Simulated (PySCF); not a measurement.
(E)-1-chloro-1-fluoroprop-1-ene (C3H4ClF), SMILES C/C=C(\F)Cl. Atoms are numbered in the order given.

```xyz
9

C      0.2670    -2.3992     0.0000
C      0.7049    -0.9662     0.0000
C     -0.1344     0.0695     0.0000
F     -1.4597    -0.0698     0.0000
Cl     0.3445     1.7344     0.0000
H      0.6564    -2.9294     0.8858
H     -0.8279    -2.4876     0.0000
H      0.6564    -2.9294    -0.8858
H      1.7718    -0.7346     0.0000
```
Charge 0, spin multiplicity 1.

Geometry: B3LYP-D3(BJ)/def2-SVP.

Two levels are set side by side: PBE/pcSseg-1 (PySCF) and PBE0/pcSseg-1 (PySCF). GIAO shifts against CFCl3 (¹⁹F), HCl (³⁵Cl), TMS (¹H), TMS (¹³C) at the same level; non-relativistic, no solvent, atoms listed together averaged. Without spin–orbit terms, shifts of atoms bonded to Cl or Br come out too high at both levels. Differences are taken from unrounded values.

```csv
quantity,PBE0,PBE,PBE minus PBE0
δ(¹³C) of C1 (ppm),15.2,16.0,0.8
δ(¹³C) of C2 (ppm),110.9,107.6,-3.3
δ(¹³C) of C3 (ppm),161.3,161.4,0.1
δ(¹⁹F) of F4 (ppm),-84.2,-93.7,-9.5
δ(³⁵Cl) of Cl5 (ppm),272.3,296.3,24.0
δ(¹H) of H9 (ppm),5.11,4.98,-0.13
```

Rough cost on one machine, each run with all the roots and properties that it gave: PBE0 against PBE within a factor of 2.
